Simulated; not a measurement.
Coulomb parameter of the 5f shell of the berkelium ion Bk3+ in the model configuration [Rn] 5f7 7p1, as a second difference U = [E(n + 0.25) + E(n - 0.25) - 2 E(n)] / (0.25)^2 with all orbitals relaxed. "Bare": the charge of the atom changes with n. "Screened": the 7p shell takes up the change at fixed total charge, which measures U(5f,5f) + U(7p,7p) - 2 U(5f,7p). Calculated with a radial shooting solver on a logarithmic mesh with Libxc functionals: scalar-relativistic Kohn-Sham, PBE, spin-unpolarised, spherical densities, point nucleus.

case,configuration,E - E(n) (eV)
start,[Rn] 5f7 7p1,0.000
bare +0.25,[Rn] 5f7.25 7p1,-9.432
bare -0.25,[Rn] 5f6.75 7p1,10.406
screened +0.25,[Rn] 5f7.25 7p0.75,-4.943
screened -0.25,[Rn] 5f6.75 7p1.25,5.312

U(bare) = 15.592 eV, U(screened by 7p) = 5.896 eV, against the Slater integral F0(5f,5f) = 22.145 eV with frozen orbitals.

Cost: 5 timed runs behind this took 0.19 to 0.2 s of wall time each (median 0.2 s), on one thread (processor not recorded).
